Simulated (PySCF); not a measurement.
Al(H)2(Cl)(HOMe) (CH₆AlClO), SMILES OC.[AlH2][Cl] (of its parts, which are bonded in the computed structure), neutral, multiplicity 1.

Coordinates come from a r2SCAN-D4/def2-SVP optimisation. The structure was generated by enumeration; whether it is a known compound was not checked.

Two levels are set side by side: PBE/def2-TZVP (PySCF) and ωB97X/def2-TZVP (PySCF). Same geometry, gas phase. Differences are taken from unrounded values.

| quantity | ωB97X | PBE | PBE minus ωB97X |
|---|---|---|---|
| orbital gap (eV) | 11.67 | 4.96 | -6.71 |
| highest occupied level (eV) | -10.01 | -6.28 | 3.73 |
| lowest empty level (eV) | 1.66 | -1.32 | -2.98 |
| dipole moment (D) | 5.99 | 5.74 | -0.25 |
| mean polarisability (bohr³) | 56.4 | 59.8 | 3.4 |

PBE's occupied levels lie high since its potential decays too fast outside the molecule; exact exchange lowers them and widens the gap. PBE's more diffuse valence density responds more strongly to a field. Differences between two approximate levels are no errors against the true value.

Rough cost on one machine, each run with all the roots and properties that it gave: ωB97X against PBE within a factor of 2.
